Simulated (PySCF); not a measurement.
# Effect of structural changes

Method used: PySCF 2.14.0, quadratic response wB97X-D/def2-SVPD first hyperpolarisability, Taylor convention, gas phase. Geometry: GFN2-xTB.

Each molecule in one low-energy conformer.

How does the norm of the vector part βᵢ = ⅓ Σⱼ (βᵢⱼⱼ + βⱼᵢⱼ + βⱼⱼᵢ) of the static first hyperpolarisability change along this series?
- C=CC=C=C=CC(C)=O (H replaced by vinyl)
- COC=C=C=CC(C)=O (H replaced by OCH3)
- CC(=O)C=C=C=CF (H replaced by F)


| molecule | static β vector norm (au) | static β HRS (au) | S1 (eV) |
| --- | --- | --- | --- |
| C=CC=C=C=CC(C)=O | 622 | 254 | 3.26 |
| COC=C=C=CC(C)=O | 424 | 175 | 3.59 |
| CC(=O)C=C=C=CF | 281 | 112 | 3.54 |

The norm of the vector part βᵢ = ⅓ Σⱼ (βᵢⱼⱼ + βⱼᵢⱼ + βⱼⱼᵢ) of the static first hyperpolarisability is lowest for CC(=O)C=C=C=CF and highest for C=CC=C=C=CC(C)=O.

Time and hardware: 3 timed runs behind this (inputs of 13 to 17 atoms) needed 46 to 72 s of wall time each, on one thread of various AMD EPYC and Arm Neoverse processors. The hosts were shared with other jobs, which can slow a run.
